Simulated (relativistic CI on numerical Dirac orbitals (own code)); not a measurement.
**Hyperfine structure of Ac31+, mass number 227**

Method of calculation: Dirac-Coulomb-Breit CI, KLI orbitals optimised for each configuration, model QED (radiative potential, 1s self-energy scaled to tabulated hydrogen-like ionisation energies), unscaled Slater integrals (own radial code, finite nucleus).

Configurations in the expansion (outside the closed core [Ar] 3d10): 4s²4p⁶4d¹⁰4f¹², 4s²4p⁶4d¹⁰4f¹¹5s, 4s²4p⁶4d⁹4f¹³, 4s²4p⁶4d¹⁰4f¹⁰5s², 4s²4p⁶4d¹⁰4f¹¹5p, 4s²4p⁶4d⁸4f¹⁴, 4s²4p⁶4d¹⁰4f¹⁰5s5p, 4s²4p⁵4d¹⁰4f¹³, 4s²4p⁶4d⁹4f¹²5s, 4s²4p⁶4d¹⁰4f¹¹5f, 4s4p⁶4d¹⁰4f¹³, 4s²4p⁶4d¹⁰4f¹¹6s, 4s²4p⁴4d¹⁰4f¹⁴, 4s²4p⁶4d¹⁰4f¹¹6p, 4s²4p⁵4d⁹4f¹⁴, 4p⁶4d¹⁰4f¹⁴. Levels of other configurations are missing.

Nuclear spin I = 3/2, μ = 1.1 μN, Q = 1.74 b (tables of Stone and Pyykkö). The electronic factors are computed for point nuclear moments, without core polarisation or the Bohr-Weisskopf and QED corrections.

| Level | E (cm⁻¹) | A (MHz) | B (MHz) |
| --- | --- | --- | --- |
| 4s²4p⁶4d¹⁰4f¹² ³H6 | 0.0 | 3368 | -17800 |
| 4s²4p⁶4d¹⁰4f¹² ³F4 | 11983.5 | 3383 | 1720 |
| 4s²4p⁶4d¹⁰4f¹² ¹D2 | 51945.4 | 3733 | 10300 |
| 4s²4p⁶4d¹⁰4f¹² ³H5 | 70741.7 | 4502 | -15800 |
| 4s²4p⁶4d¹⁰4f¹² ³F3 | 88038.0 | 3992 | 4790 |
| 4s²4p⁶4d¹⁰4f¹² ³P2 | 125303.7 | 3447 | 4640 |
| 4s²4p⁶4d¹⁰4f¹² ¹I6 | 140231.2 | 4621 | -34800 |
| 4s²4p⁶4d¹⁰4f¹² ³P1 | 151828.0 | -315 | -5290 |

Levels with J = 0, under 50 % of one LS term, or S terms without an open s electron are left out. Small factors come from cancelling terms and can be off by tens of per cent or more.

At this charge energies of transitions that change n are usually good to better than 1 %, and those within a shell (Δn = 0) to a few per cent. Terms inside the open d or f shell come out 10 to 20 % too wide with unscaled integrals.

**Question.** Give the hyperfine levels of 4s²4p⁶4d¹⁰4f¹² ³H6 relative to its centre of gravity.

**Answer.** With K = F(F + 1) − I(I + 1) − J(J + 1), E = AK/2 + B[¾K(K + 1) − I(I + 1)J(J + 1)]/[2I(2I − 1)J(2J − 1)]: F = 9/2: -42460, F = 11/2: -12790, F = 13/2: 11740, F = 15/2: 25850 MHz.

LS names give the leading component of a level, which can be under half, so a name can repeat, a term be missing and a line seem to break the LS rules.

Cost: the run behind this took 2.8 s (wall time) on one thread (processor not recorded).
